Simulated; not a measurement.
A structure relaxed at r2SCAN-D4/def2-SVP, charge 0, singlet:

```xyz
6

Al   -0.1447   -0.0803   -0.7977
C     0.2390    0.1356    1.3244
O     0.4398    0.2442    2.4252
F     0.2195    1.4818   -1.2198
F    -1.7387   -0.5178   -0.6601
F     0.9852   -1.2634   -1.0719
```

Give its formula, name or SMILES and point group.

Al(CO)F3 (AlCOF₃). Point group C3v (tolerance 0.1 Å).

Summarise the bond lengths by kind (pairs closer than 1.2 times the sum of covalent radii, bridged metal pairs left out).

3 × Al–F 1.66 Å; 1 × Al–C 2.17 Å; 1 × C–O 1.12 Å.

Cost: the r2SCAN-D4/def2-SVP relaxation behind this (6 atoms in its input) took 11 s of wall time on 4 threads of Intel Xeon at 2.6 GHz. The host was shared with other jobs. The program was a development build.
